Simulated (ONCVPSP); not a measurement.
## PBE ONCV dataset for Zn, scalar-relativistic all-electron reference.

Input for ONCVPSP 4.0.1:

```
# ATOM AND REFERENCE CONFIGURATION
# atsym  z   nc   nv     iexc    psfile
  Zn 30.00    5    2        4      upf
#
#   n    l    f
    1    0    2.00
    2    0    2.00
    2    1    6.00
    3    0    2.00
    3    1    6.00
    3    2   10.00
    4    0    2.00
#
# PSEUDOPOTENTIAL AND OPTIMIZATION
# lmax
    2
#
#   l,   rc,      ep,       ncon, nbas, qcut
    0    2.25    0.00    4    8    3.30
    1    2.35    0.34    3    6    4.00
    2    0.95    0.00    4    9   19.20
#
# LOCAL POTENTIAL
# lloc, lpopt,  rc(5),   dvloc0
    4    5    0.75    0.00
#
# VANDERBILT-KLEINMAN-BYLANDER PROJECTORs
# l, nproj, debl
    0    1    1.00
    1    2    2.80
    2    2    0.50
#
# MODEL CORE CHARGE
# icmod, fcfact, rcfact
    0    0.00    0.00
#
# LOG DERIVATIVE ANALYSIS
# epsh1, epsh2, depsh
   -2.00    5.00    0.02
#
# OUTPUT GRID
# rlmax, drl
    6.00    0.01
#
# TEST CONFIGURATIONS
# ncnf
    4
# nvcnf
#   n    l    f
    2
    3    2   10.00
    4    0    1.00
#
    2
    3    2   10.00
    4    0    0.00
#
    2
    3    2    9.00
    4    0    0.00
#
    2
    3    2    8.00
    4    0    0.00
#
```

Command:

```bash
oncvpsp.x < Zn.dat > Zn.out
```

Output (shortened: citation, most of the input echo, consistency checks and plot data are left out):

```
ONCVPSP  (Optimized Norm-Conservinng Vanderbilt PSeudopotential)
scalar-relativistic version 4.0.1

#   n    l    f        energy (Ha)
    1    0    2.00    -3.5006446E+02
    2    0    2.00    -4.2567923E+01
    2    1    6.00    -3.6897366E+01
    3    0    2.00    -4.7492011E+00
    3    1    6.00    -3.0649849E+00
    3    2   10.00    -3.7265387E-01
    4    0    2.00    -2.1971926E-01

Reference configufation results
  iterations    29
  all-electron total energy (Ha)   -1.79601874D+03

Begin loop to  construct optimized pseudo wave functions
and semi-local pseudopoentials for all angular momenta

Calculating optimized projector #   1

 for l=   0

    Fraction of norm inside rc  0.409505
    Optimizing pswf for qcut=   3.31 a_B^-1,  ecut=   5.47 Ha
    Residual kinetic energy error=  5.24D-04 Ha

    Energy error per electron        Cutoff
         Ha          eV             Ha
         0.01000     0.27211        2.95
         0.00100     0.02721        5.01
         0.00010     0.00272       18.76
         0.00001     0.00027       33.78

WARNING wellstate: moderately localized bound state found for n= 4 l=  1
WARNING scattering state with energy  0.05000000
WARNING will be used for the first projector

   Wellstate for l =  1  n =  4
     eigenvalue =   0.0500
     asymptotic potential =   0.5500
     half-point radius =  4.4439

   Wellstate for l =  1  n =  6
     eigenvalue =   2.8500
     asymptotic potential =   3.3500
     half-point radius =  3.7578

Calculating optimized projector #   1

 for l=   1

    Fraction of norm inside rc  0.346352
    Optimizing pswf for qcut=   4.00 a_B^-1,  ecut=   8.02 Ha
    Residual kinetic energy error=  1.73D-05 Ha

    Energy error per electron        Cutoff
         Ha          eV             Ha
         0.01000     0.27211        1.29
         0.00100     0.02721        3.67
         0.00010     0.00272        6.53
         0.00001     0.00027       10.48

Calculating optimized projector #   2

 for l=   1

    Fraction of norm inside rc  0.194380
    Optimizing pswf for qcut=   4.00 a_B^-1,  ecut=   8.02 Ha
    Residual kinetic energy error=  3.35D-03 Ha

    Energy error per electron        Cutoff
         Ha          eV             Ha
         0.01000     0.27211        7.09
         0.00100     0.02721        9.60
         0.00010     0.00272       24.64
         0.00001     0.00027       35.82

   Wellstate for l =  2  n =  4
     eigenvalue =   0.1273
     asymptotic potential =   0.6273
     half-point radius = 13.4191

Calculating optimized projector #   1

 for l=   2

    Fraction of norm inside rc  0.639792
    Optimizing pswf for qcut=  19.18 a_B^-1,  ecut= 183.92 Ha
    Residual kinetic energy error=  8.06D-07 Ha

    Energy error per electron        Cutoff
         Ha          eV             Ha
         0.01000     0.27211      103.18
         0.00100     0.02721      124.52
         0.00010     0.00272      141.78
         0.00001     0.00027      156.26

Calculating optimized projector #   2

 for l=   2

    Fraction of norm inside rc  0.007827
    Optimizing pswf for qcut=  19.18 a_B^-1,  ecut= 183.92 Ha
    Residual kinetic energy error=  4.33D-10 Ha

    Energy error per electron        Cutoff
         Ha          eV             Ha
         0.01000     0.27211       51.25
         0.00100     0.02721       82.67
         0.00010     0.00272      107.86
         0.00001     0.00027      128.76

Construct Vanderbilt / Kleinmman-Bylander projectors

B matrix Hermiticity error, ll=   1
   1   2   -1.0639E-04

  Orthonormal projector coefficients  6.9923E+00  4.6700E-01

B matrix Hermiticity error, ll=   2
   1   2    1.9808E-05

  Orthonormal projector coefficients -1.7804E+01 -4.3131E+00

Pseudoatom total energy  -62.266129

Diagnostic tests using Vanderbilt-Kleinman-Bylander pseudopotentials
  1 or more projectors used as specified by nproj input data

   l    rcore       rmatch      e in        delta e   norm test  slope test

   0   2.2535161   2.3219378  -0.2197193  -0.0000008   0.9999997   1.0000092

   1   2.3639839   2.4357596   0.0500000   0.0000170   1.0000195   1.0000195
   1   2.3639839   2.4357596   2.8500000   0.0000846   1.0000603   1.0000603

   2   0.9522510   0.9811634  -0.3726539  -0.0000119   1.0001693   1.0001723
   2   0.9522510   0.9811634   0.1273461  -0.0000150   1.0002957   1.0002957

 Testing for bound ghosts
   n   l    E NL Schr. Eq   E Basis Diag.   E Cutoff

       0                       -9.027363     36.80  WARNING - GHOST(-)
   1   0       -0.219720       -0.216262     36.80

   2   1       -0.041003       -0.018124     27.32

   3   2       -0.372666       -0.354078    488.49

 Testing for highly-localized positive-energy ghosts
       l    <radius>/rc     E Basis Diag.   E Cutoff

       1        0.341438        1.611691     27.32  WARNING - GHOST(+)

Test configuration 0

   n   l     f        eae           eps        diff
   1   0  2.0000 -350.06445616
   2   0  2.0000  -42.56792348
   2   1  6.0000  -36.89736575
   3   0  2.0000   -4.74920109
   3   1  6.0000   -3.06498485
   3   2 10.0000   -0.37265387   -0.37266577   -1.19D-05
   4   0  2.0000   -0.21971926   -0.21972004   -7.81D-07

    Total energies and differences
      AE_ref= -1.79601874D+03  AE_tst= -1.79601874D+03  dif=  0.00D+00
      PS_ref= -6.22661293D+01  PS_tst= -6.22661293D+01  dif= -4.76D-13
      PSP excitation error=  4.76D-13

Test configuration 1

   n   l     f        eae           eps        diff
   1   0  2.0000 -350.42135238
   2   0  2.0000  -42.91734076
   2   1  6.0000  -37.24740084
   3   0  2.0000   -5.10449800
   3   1  6.0000   -3.42081080
   3   2 10.0000   -0.72618666   -0.72433925    1.85D-03
   4   0  1.0000   -0.51441851   -0.51414754    2.71D-04

    Total energies and differences
      AE_ref= -1.79601874D+03  AE_tst= -1.79565534D+03  dif=  3.63D-01
      PS_ref= -6.22661293D+01  PS_tst= -6.19027857D+01  dif=  3.63D-01
      PSP excitation error=  5.75D-05

Test configuration 2

   n   l     f        eae           eps        diff
   1   0  2.0000 -350.83756540
   2   0  2.0000  -43.32207430
   2   1  6.0000  -37.65307431
   3   0  2.0000   -5.51656336
   3   1  6.0000   -3.83325218
   3   2 10.0000   -1.13393886   -1.12960485    4.33D-03

    Total energies and differences
      AE_ref= -1.79601874D+03  AE_tst= -1.79497759D+03  dif=  1.04D+00
      PS_ref= -6.22661293D+01  PS_tst= -6.12256649D+01  dif=  1.04D+00
      PSP excitation error=  6.89D-04

Test configuration 3

   n   l     f        eae           eps        diff
   1   0  2.0000 -351.62881192
   2   0  2.0000  -44.13272502
   2   1  6.0000  -38.46184034
   3   0  2.0000   -6.28704514
   3   1  6.0000   -4.59603184
   3   2  9.0000   -1.86385530   -1.86713042   -3.28D-03

    Total energies and differences
      AE_ref= -1.79601874D+03  AE_tst= -1.79348800D+03  dif=  2.53D+00
      PS_ref= -6.22661293D+01  PS_tst= -5.97374040D+01  dif=  2.53D+00
      PSP excitation error=  2.02D-03

Test configuration 4

   n   l     f        eae           eps        diff
   1   0  2.0000 -352.54641119
   2   0  2.0000  -45.07578734
   2   1  6.0000  -39.40284490
   3   0  2.0000   -7.15814426
   3   1  6.0000   -5.45753947
   3   2  8.0000   -2.69551654   -2.71869130   -2.32D-02

    Total energies and differences
      AE_ref= -1.79601874D+03  AE_tst= -1.79121638D+03  dif=  4.80D+00
      PS_ref= -6.22661293D+01  PS_tst= -5.74534434D+01  dif=  4.81D+00
      PSP excitation error= -1.03D-02
```

Note: ghosts flagged at negative energy: s at -245.6 eV; GHOST(+) flagged for p at 43.9 eV. A true bound ghost makes a file unfit for plane-wave use.

The run took about 4.6 s on one core of a shared server CPU.
